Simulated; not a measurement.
Program: an electronic-structure code.

input.yaml

```yaml
crystal:
  periodic: [false, false, false]
  atoms:
    - { symbol: Si, position_ang: [-0.752454, -0.02885, -1.072839] }
    - { symbol: C, position_ang: [1.046258, -0.278411, -1.533178] }
    - { symbol: H, position_ang: [-1.662392, -0.214216, -2.246613] }
    - { symbol: H, position_ang: [-0.946765, 1.409218, -0.646993] }
    - { symbol: C, position_ang: [-1.226337, -1.147098, 0.357172] }
    - { symbol: H, position_ang: [-0.36717, 1.669081, 2.185967] }
    - { symbol: O, position_ang: [0.436276, 1.805316, 1.663733] }
    - { symbol: H, position_ang: [1.307543, 0.457789, 1.720043] }
    - { symbol: F, position_ang: [1.719376, -0.404533, 1.707916] }
    - { symbol: H, position_ang: [1.19751, -1.279325, -1.96795] }
    - { symbol: H, position_ang: [1.405273, 0.465487, -2.260573] }
    - { symbol: H, position_ang: [1.656337, -0.22172, -0.617315] }
    - { symbol: H, position_ang: [-1.217176, -2.201708, 0.037529] }
    - { symbol: H, position_ang: [-0.469113, -1.03967, 1.150911] }
    - { symbol: H, position_ang: [-2.226323, -0.926484, 0.762368] }
    - { symbol: H, position_ang: [-0.602454, 0.07115, -1.072839] }
basis:
  gaussian: { orbitals: def2-SVP }
hamiltonian:
  xc: r2scan
  dispersion: d4
neb:
  order_check: false
  images: 7
  f_tol: 0.05
  max_iterations: 6
  final_atoms:
    - { symbol: Si, position_ang: [-1.46736415, 0.11567466, -0.21854431] }
    - { symbol: C, position_ang: [2.46226143, 0.36631819, -1.29490326] }
    - { symbol: H, position_ang: [-0.89861319, -0.80827441, -1.24336847] }
    - { symbol: H, position_ang: [-2.42090969, 1.04568152, -0.89598665] }
    - { symbol: C, position_ang: [-2.23188654, -0.79942446, 1.20212701] }
    - { symbol: H, position_ang: [0.66516456, -0.07678612, 1.2768035] }
    - { symbol: O, position_ang: [-0.2141053, 1.04069215, 0.47225069] }
    - { symbol: H, position_ang: [2.13076017, -0.20308963, -0.41687239] }
    - { symbol: F, position_ang: [1.02568925, -0.9164451, 1.54543793] }
    - { symbol: H, position_ang: [1.69089909, 0.33381677, -2.07873185] }
    - { symbol: H, position_ang: [2.66847758, 1.41088207, -1.01483324] }
    - { symbol: H, position_ang: [3.38684868, -0.07724615, -1.6893238] }
    - { symbol: H, position_ang: [-1.44458629, -1.37989411, 1.70876063] }
    - { symbol: H, position_ang: [-2.67625206, -0.10263895, 1.92977276] }
    - { symbol: H, position_ang: [-3.01663502, -1.49132673, 0.85866074] }
    - { symbol: H, position_ang: [0.34045149, 1.54215929, -0.14114931] }
  initial_path: idpp
```

Command:

```bash
$ dft run input.yaml --threads 4 --pin off --max-ram 5120MiB --backend cpu --events-out ev --progress --plain --runs-dir out
```

Is this a sound run?

The last atom was typed 0.18 Å from the first. The program accepted the input, but its numbers aren't properties of this system. The calculation hadn't finished when its time ran out.

```
WARN: NEB end point (image 0): max|allowed force component| = 3.671e3 eV/Å (the criterion of neb.relax_end_points is 1.000e-2). That is over neb.f_tol: it is no minimum, so the barrier can be far off. Relax it first
NEB end point (image 8): max|allowed force component| = 2.431e-2 eV/Å (the criterion of neb.relax_end_points is 1.000e-2)
NEB iter   1: max|band force component| = 3.336e2 eV/Å  barrier→ = 0.0000 eV  barrier← = 455.5676 eV  Δτ_max = 0.2000 Å  (1052 SCF iters)
Error: SIGTERM received: run cancelled behind 349 evaluations of the mean field
```

Time and hardware: the r2SCAN-D4/def2-SVP path search behind this (16 atoms in its input) was stopped at its time limit after 90 s of wall time on 4 threads of Arm Neoverse N1, with a peak memory of 0.32 GiB. The host was shared with other jobs. The program was a development build.
